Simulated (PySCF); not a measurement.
Spin states and ions at one geometry of ReO3(CN)

PySCF 2.14.0, RKS PBE0, Re def2-SVP with ECP60, O def2-SVP, C def2-SVP, N def2-SVP; non-relativistic Hamiltonian with scalar-relativistic core potentials where named; density fitting; no spin-orbit coupling; singlets restricted, open shells unrestricted. The geometry is relaxed for charge 0, singlet, vacuum:

```xyz
6

Re    0.0979   -0.0979    0.0979
O     1.0552    0.9146    1.0552
O    -0.9146   -1.0552    1.0552
O     1.0552   -1.0552   -0.9146
C    -1.0854    1.0854   -1.0854
N    -1.7564    1.7564   -1.7564
```

Energies count from the relaxed state; an electron taken off or put on is at rest in vacuum. Charges and spins are Mulliken's.

**Question.** Order these states by energy, lowest first.
A. charge -1, doublet, vacuum
B. charge +1, doublet, vacuum
C. charge 0, triplet, vacuum
D. charge 0, singlet, vacuum

**Answer.** A (-2.15 eV), D (0.00 eV), C (3.79 eV), B (12.86 eV).

**Question.** How do charge and spin on the first atom follow?

**Answer.** 
```tsv
state	spin squared	charge on Re1 (e)	spin on Re1 (e)	dipole about the centre of mass (D)
charge 0, singlet, vacuum	0.00	1.30	0.00	0.72
charge 0, triplet, vacuum	2.06	1.18	0.43	2.59
charge +1, doublet, vacuum	0.82	1.47	-0.31	0.70
charge -1, doublet, vacuum	0.76	0.97	0.50	2.26
```

With an electron taken off (doublet) the charges change, summed by element, by Re +0.17 e, O +0.64 e, C +0.03 e, N +0.16 e. The vertical ionisation energy is 12.86 eV, against −ε(HOMO) = 10.73 eV of the relaxed state. The level lies 2.1 eV too high, as is usual for semilocal functionals and global hybrids, which keep a self-interaction error.

With an electron put on (doublet) the charges change, summed by element, by Re -0.34 e, O -0.47 e, C -0.02 e, N -0.18 e. The vertical electron affinity is 2.15 eV, against −ε(LUMO) = 4.33 eV of the relaxed state. The basis has no diffuse functions, which an added electron needs. The added electron's level lies above zero.

Open shells may have lower solutions than those found.

Run times: 5 timed runs behind this (inputs of 6 atoms) took 20 s to 1.8 min of wall time each (median 34 s), on 2 threads of AMD EPYC (Zen 3). The hosts were shared with other jobs.
